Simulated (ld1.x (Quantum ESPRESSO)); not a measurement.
## Cd (Z = 48): ultrasoft pseudisation with PBE, scalar-relativistic reference atom.

ld1.x (Quantum ESPRESSO) 7.5 input, shortened:

```
&input
   title='Cd', zed=48., rel=1, dft='PBE', iswitch=3,
   config='[Kr] 4d10 5s1 5p1'
 /
 &inputp
   pseudotype=3, tm=.true., lloc=-1, rcloc=1.20,
   nlcc=.true.,
   which_augfun='PSQ', rmatch_augfun=0.96
 /
6
4S  1  0   2.00   0.00  1.30  1.54  0.0
5S  2  0   1.00   0.00  1.30  1.54  0.0
4P  2  1   6.00   0.00  1.54  1.70  0.0
5P  3  1   1.00   0.00  1.54  1.70  0.0
4D  3  2  10.00   0.00  0.96  1.30  0.0
4D  3  2   0.00  -0.45  0.96  1.30  0.0
 &test
   configts(1)='4s2 4p6 4d10 5s1 5p1'
 /
```

All-electron outer shells of the reference configuration (PBE, scalar-relativistic, ld1.x):

```
shell  level (eV)  outermost node (bohr)  outermost maximum (bohr)
   3p     -603.21                   0.14                      0.32
   3d     -395.57                      –                      0.27
   4s     -107.90                   0.43                      0.79
   4p      -68.96                   0.43                      0.84
   4d      -13.66                   0.42                      0.98
   5s       -6.93                   1.06                      2.29
   5p       -2.08                   1.19                      3.17
```

Calculated quality:

```
Configuration tests                       : test run stopped at test 6 of 7 (negative rho)
Lowest eigenvalue of the overlap operator : -0.26 (p channel); it is negative, so in a basis up to 400 Ry S is not positive definite and the file is unfit for use
Density cutoff estimated by the generator : 572 Ry
```

The ghost test of this file was not conclusive. Its overlap operator is not positive definite in a basis up to 400 Ry (lowest eigenvalue p -0.26), so the file is unfit for use: the generalised eigenproblem breaks down once the basis is large enough, and its test numbers describe a broken file.

Generation and tests took about 1.4 s on one core of a shared server CPU.
